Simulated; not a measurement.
Species: Rn XVII. Configuration: [Xe] 4f14 5d2. Method: non-relativistic Kohn-Sham, LB94 model potential, spin-polarised, spherical densities, point nucleus; open shells are filled with parallel spins first (spin-orbit coupling, left out, can overturn this in heavy ions); relativity is left out, which matters for an element this heavy; computed with a radial shooting solver on a logarithmic mesh with Libxc functionals.

Normalised radial functions P(r) = r R(r), r in bohr:

```
   r/bohr * 5s up, o 5p down, + 5d up (the largest magnitude, 1.35, reaches the edge; | marks zero, & curves that meet)
0.0005831                             &*
0.0006681                             &*
0.0007654                             &*
0.0008769                             &*
0.0009966                             &*
 0.001142                             &*
 0.001308                             & *
 0.001499                             & *
 0.001717                             & *
 0.001967                             & *
 0.002254                             & *
 0.002582                             &  *
 0.002935                             &  *
 0.003362                             &  *
 0.003852                             &   *
 0.004413                             +o  *
 0.005056                             +o  *
 0.005793                             +o  *
 0.006637                             +o   *
 0.007604                             +o   *
 0.008642                             + o  *
 0.009901                             + o  *
  0.01134                             +  o *
    0.013                             +  o*
  0.01489                             +  *o
  0.01706                             |+ *o
  0.01954                             |&   o
  0.02239                             *+    o
  0.02545                           * |+     o
  0.02916                          *  | +    o
   0.0334                        *    |  +    o
  0.03827                      *      |  +    o
  0.04384                     *       |   +  o
  0.05023                     *       |    +o
  0.05755                      *      |   o  +
  0.06593                        *    | o     +
  0.07494                          * o|        +
  0.08585                        o    |*        +
  0.09836                     o       |    *    +
   0.1127                   o         |        &
   0.1291                  o          |      +   *
   0.1479                   o         |    +     *
   0.1695                       o     |+      *
   0.1942                         +  o|  *
   0.2207                     +    *  |    o
   0.2528                 + *         |          o
   0.2896              *+             |              o
   0.3318             * +             |              o
   0.3802                 * +         |           o
   0.4356                        &    |    o
    0.499                        o    |  +  *
   0.5717               o             |          +    *
   0.6498        o                    |                 +    *
   0.7444   o                         |                      +   *
   0.8529   o                         |                        +*
   0.9771      o                      |                     * +
    1.119           o                 |               *   +
    1.283                 o           |         *    +
    1.469                      o      |     *   +
    1.684                          o  |  * +
    1.913                            o|* +
    2.192                             &+
    2.511                             &
    2.877                             &
```

5s up: eigenvalue -463.97 eV, 4 radial nodes at r = 0.0223, 0.0830, 0.207, 0.465 bohr, <r> = 0.814 bohr, 90 % of the charge inside 1.14 bohr. 5p down: eigenvalue -420.15 eV, 3 radial nodes at r = 0.0709, 0.198, 0.469 bohr, <r> = 0.843 bohr, 90 % of the charge inside 1.19 bohr. 5d up: eigenvalue -344.32 eV, 2 radial nodes at r = 0.173, 0.474 bohr, <r> = 0.918 bohr, 90 % of the charge inside 1.31 bohr.

Time and hardware: the calculation behind this took 0.28 s (wall time) on one thread (processor not recorded).
